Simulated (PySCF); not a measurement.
C2H8AlFO, singlet, geometry from GFN2-xTB (such geometries of metal compounds can be far from the true shape). Base run: PySCF with PBE/6-31G.

Here is a job for PySCF.
```python
from pyscf import gto, scf, dft, solvent

mol = gto.Mole()
mol.atom = '''
    Al    0.34895614   -1.19972222    0.00705822
    H     1.50342642   -1.25158736    1.04220817
    H     0.68880529   -1.50334634   -1.47595964
    F    -1.17708867   -1.58095597    0.53884461
    C     1.28037710    1.37475300   -0.55164260
    O     0.13389900    0.68402688   -0.11170299
    C    -0.97366785    1.51672575    0.16334141
    H     1.62567208    2.07899694    0.21019453
    H     2.04332255    0.61661254   -0.72265695
    H     1.07775881    1.90966413   -1.48352236
    H    -1.27972620    2.06016570   -0.73523238
    H    -0.73221695    2.22937365    0.95723560
    H    -1.78112134    0.86402579    0.48980565
'''
mol.basis = '6-31g'
mol.verbose = 4
mol.build()

mf = dft.RKS(mol)
mf.xc = 'pbe'
mf.kernel()
mf.analyze()
```

Each row names what was changed in the base input (with any setting that the change needs).

```csv
change,ΔE vs base (kJ/mol),dipole (D),HOMO-LUMO gap (eV)
base,0.00,5.83,6.03
model = IEF-PCM; solvent = dichloromethane,-36.9,6.61,6.40
model = IEF-PCM; solvent = dimethylsulfoxide; lebedev_order = 41,-42.2,6.73,6.41
model = IEF-PCM; solvent = dimethylsulfoxide; lebedev_order = 11,-41.3,6.70,6.40
model = ddCOSMO; solvent = dimethylsulfoxide,-33.5,6.63,6.34
model = IEF-PCM; solvent = chloroform,___,___,___
model = IEF-PCM; solvent = dimethylsulfoxide; vdw_scale = 1.0,-70.2,6.81,6.48
model = IEF-PCM; solvent = dimethylsulfoxide; vdw_scale = 1.1,___,___,___
model = IEF-PCM; solvent = dimethylsulfoxide; r_probe = 0.5,-22.86,6.46,6.28
model = SS(V)PE; solvent = dimethylsulfoxide,___,6.70,___
model = IEF-PCM; solvent = dimethylsulfoxide,-42.1,6.72,6.41
model = C-PCM; solvent = dimethylsulfoxide,-42.4,6.73,6.41
```

Task: What belongs in the gaps?

Result: 
- model = IEF-PCM; solvent = chloroform, ΔE vs base (kJ/mol): -31.5
- model = IEF-PCM; solvent = chloroform, dipole (D): 6.49
- model = IEF-PCM; solvent = chloroform, HOMO-LUMO gap (eV): 6.38
- model = IEF-PCM; solvent = dimethylsulfoxide; vdw_scale = 1.1, ΔE vs base (kJ/mol): -52.6
- model = IEF-PCM; solvent = dimethylsulfoxide; vdw_scale = 1.1, dipole (D): 6.78
- model = IEF-PCM; solvent = dimethylsulfoxide; vdw_scale = 1.1, HOMO-LUMO gap (eV): 6.45
- model = SS(V)PE; solvent = dimethylsulfoxide, ΔE vs base (kJ/mol): -41.4
- model = SS(V)PE; solvent = dimethylsulfoxide, HOMO-LUMO gap (eV): 6.42

The base is the gas phase, so ΔE is the electrostatic part of solvation at a fixed geometry, without cavity and dispersion terms.
